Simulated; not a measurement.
Input (MP2/def2-TZVP):

Input:
```yaml
crystal:
  periodic: [false, false, false]
  atoms:
    - {symbol: Si, position_ang: [-1.53619033, 0.29221664, -0.40696884]}
    - {symbol: As, position_ang: [0.71875004, -0.13014525, 0.20687279]}
    - {symbol: H, position_ang: [-1.78935326, 1.75630085, -0.29774002]}
    - {symbol: H, position_ang: [-2.42810929, -0.40119054, 0.56423249]}
    - {symbol: H, position_ang: [1.29611773, 0.41542681, -1.09383569]}
    - {symbol: H, position_ang: [0.70925816, -1.56677673, -0.30189512]}
basis:
  gaussian:
    orbitals: def2-TZVP
magnetization: {spin_polarized: true, initial_magnetization: 1}
correlation: {method: mp2, electrons: outside_noble_gas}
relax: {f_tol: 0.003, max_steps: 100}
```

End of the output:

```
second order -6.53228053 eV of doubles, -0.00000000 eV of singles
the calculation of the forces begins
relax step   3: F+E_penalty+E_count = -68727.03682031 eV  Δ(F+E_penalty+E_count) = -1.461e-4 eV  max|allowed force component| = 9.645e-3 eV/Å  Δτ_max = 0.0047 Å  (39 SCF iters, accepted)
these checks for a lower state are left out or cut short: starts, cluster_reference, orbital_swaps, neighbouring_geometries, increment
integrals: 0.08 GiB planned
796 factors; integrals over basis functions are off by at most 2.9e-4 eV
mean field: 0.40 GiB planned
mean field -68720.50532013 eV, -2525.4319900831 hartree, gradient 2.8e-6 eV, S^2 0.759103; 0 other end points of the search recorded, 0 dependent functions left out
19 core orbitals not correlated
reference -68720.50532013 eV, -2525.4319900831 hartree; 7, 6 occupied and 83, 84 virtual orbitals, 796 factors
densities: 0.35 GiB planned
second order -6.53152252 eV of doubles, -0.00000000 eV of singles
the calculation of the forces begins
relax step   4: F+E_penalty+E_count = -68727.03684265 eV  Δ(F+E_penalty+E_count) = -2.233e-5 eV  max|allowed force component| = 6.148e-3 eV/Å  Δτ_max = 0.0025 Å  (29 SCF iters, accepted)
these checks for a lower state are left out or cut short: starts, cluster_reference, orbital_swaps, neighbouring_geometries, increment
integrals: 0.08 GiB planned
796 factors; integrals over basis functions are off by at most 2.9e-4 eV
mean field: 0.40 GiB planned
mean field -68720.50511151 eV, -2525.4319824167 hartree, gradient 2.4e-6 eV, S^2 0.759097; 0 other end points of the search recorded, 0 dependent functions left out
19 core orbitals not correlated
reference -68720.50511151 eV, -2525.4319824167 hartree; 7, 6 occupied and 83, 84 virtual orbitals, 796 factors
densities: 0.35 GiB planned
second order -6.53173717 eV of doubles, -0.00000000 eV of singles
the calculation of the forces begins
relax step   5: F+E_penalty+E_count = -68727.03684868 eV  Δ(F+E_penalty+E_count) = -6.037e-6 eV  max|allowed force component| = 5.506e-4 eV/Å  Δτ_max = 0.0009 Å  (27 SCF iters, accepted)
these checks for a lower state are left out or cut short: cluster_reference
integrals: 0.08 GiB planned
796 factors; integrals over basis functions are off by at most 2.9e-4 eV
mean field: 0.40 GiB planned
mean field evaluation 64: about -68720.5051 eV, gradient 1.6e-6 eV
mean field -68720.50511151 eV, -2525.4319824167 hartree, gradient 2.4e-6 eV, S^2 0.759097; 1 other end points of the search recorded, 0 dependent functions left out
19 core orbitals not correlated
reference -68720.50511151 eV, -2525.4319824167 hartree; 7, 6 occupied and 83, 84 virtual orbitals, 796 factors
densities: 0.35 GiB planned
second order -6.53173717 eV of doubles, -0.00000000 eV of singles
the calculation of the forces begins
Total energy: -68727.03684868 eV, -2525.6720193304 hartree
Atom 0 at    -1.521850     0.294490    -0.390653 Å, force    -0.000253     0.000048    -0.000067 eV/Å
Atom 1 at     0.723702    -0.130555     0.209516 Å, force     0.000551     0.000016     0.000448 eV/Å
Atom 2 at    -1.782502     1.751848    -0.308248 Å, force    -0.000069    -0.000076    -0.000019 eV/Å
Atom 3 at    -2.422101    -0.408488     0.554861 Å, force    -0.000027     0.000067    -0.000076 eV/Å
Atom 4 at     1.279172     0.417431    -1.092201 Å, force    -0.000102    -0.000032    -0.000141 eV/Å
Atom 5 at     0.694053    -1.558895    -0.302609 Å, force    -0.000099    -0.000023    -0.000145 eV/Å
Dipole moment:     0.010463    -0.036321    -0.083156 e Å
Checks for a lower state left out: cluster_reference
```

It need not be the lowest isomer of its formula.
